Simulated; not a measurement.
All-electron atom: Am V in [Rn] 5f5. Calculated with a radial shooting solver on a logarithmic mesh with Libxc functionals: Dirac Kohn-Sham, LDA (Slater exchange, Perdew-Wang correlation), spin-unpolarised, spherical densities, point nucleus; open shells are shared between the two j in proportion to 2j + 1.

Normalised radial functions P(r) = r R(r) (large component), r in bohr:

r,5f7/2
0.001467,0.0000
0.001972,0.0000
0.00263,0.0000
0.003536,0.0000
0.004755,0.0000
0.006342,0.0000
0.008526,0.0001
0.01137,0.0002
0.01529,0.0007
0.02056,0.0019
0.02742,0.0051
0.03686,0.0133
0.04916,0.0320
0.0661,0.0732
0.08887,0.1510
0.1185,0.2693
0.1594,0.4127
0.2125,0.5006
0.2858,0.4234
0.3842,0.1060
0.5124,-0.3650
0.6889,-0.8023
0.9189,-0.9813
1.235,-0.8774
1.661,-0.6077
2.215,-0.3325
2.978,-0.1304
3.972,-0.0343
5.341,-0.0048

5f7/2: eigenvalue -43.991 eV, 1 radial node at r = 0.412 bohr, <r> = 1.20 bohr, 90 % of the charge inside 1.88 bohr.

Timing: the run behind this took 0.21 s (wall time) on one thread of Arm Neoverse V2. The host was shared with other jobs, which can slow a run.
